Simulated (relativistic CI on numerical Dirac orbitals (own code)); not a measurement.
## Sg33+: q coefficients and field-shift factors

These numbers are calculated, not measured: Dirac-Coulomb-Breit CI, KLI orbitals optimised for each configuration, derivatives by finite differences, unscaled Slater integrals, QED left out (own radial code, finite nucleus).

Configuration list (outside the closed core [Kr] 4d10 4f14): 5s2 5p6 5d5, 5s2 5p6 5d4 5f, 5s2 5p4 5d7, 5s2 5p6 5d4 6s, 5s 5p6 5d6, 5s2 5p6 5d3 6s2, 5p6 5d7, 5p6 5d5 6s2. Levels of other configurations are missing.

With x = (α/α₀)² − 1 an excitation energy changes as ω = ω₀ + qx; K = 2q/ω₀ is the relative enhancement. Terms are leading LS components, so labels can repeat. The field-shift factor is F = δν/δ⟨r²⟩ for the transition from the lowest level.

Lowest level 5s2 5p6 5d5 2D_5/2.

```tsv
Level	ω₀ (cm⁻¹)	q (cm⁻¹)	K	F (GHz/fm²)
5s2 5p6 5d5 6S_5/2	188584	224200	2.38	56.9
5s2 5p6 5d5 4G_7/2	218959	221500	2.02	56.9
5s2 5p6 5d5 4D_3/2	220623	222900	2.02	55
5s2 5p6 5d5 2H_11/2	227384	220400	1.94	59.4
5s2 5p6 5d5 2G_9/2	238092	223100	1.87	58.5
5s2 5p6 5d5 2D_5/2	245040	225300	1.84	59.4
5s2 5p6 5d5 4P_1/2	253026	232000	1.83	58.4
5s2 5p6 5d5 2F_7/2	256058	223300	1.74	56.2
5s2 5p6 5d5 2D_3/2	296039	232400	1.57	63.6
5s2 5p6 5d5 6S_5/2	402662	444400	2.21	110
5s2 5p6 5d5 4D_7/2	426755	446700	2.09	111
5s2 5p6 5d5 4G_11/2	432930	444800	2.05	115
5s2 5p6 5d5 4G_9/2	435369	445500	2.05	113
5s2 5p6 5d5 4D_1/2	441368	448100	2.03	113
5s2 5p6 5d5 4P_3/2	445169	448300	2.01	113
5s2 5p6 5d5 2I_13/2	449652	444000	1.98	117
5s2 5p6 5d5 2F_5/2	449776	446500	1.99	113
5s2 5p6 5d5 2H_9/2	465684	447100	1.92	115
5s2 5p6 5d5 2G_7/2	471486	445900	1.89	115
5s2 5p6 5d5 4F_5/2	471884	447000	1.89	115
5s2 5p6 5d5 2D_3/2	474209	444800	1.88	109
5s2 5p6 5d5 4P_1/2	487288	447500	1.84	113
5s2 5p6 5d5 2G_7/2	491154	447000	1.82	117
```

At this charge energies of transitions that change n are usually good to better than 1 %, and those within a shell (Δn = 0) to a few per cent. Terms inside the open d or f shell come out 10 to 20 % too wide with unscaled integrals.
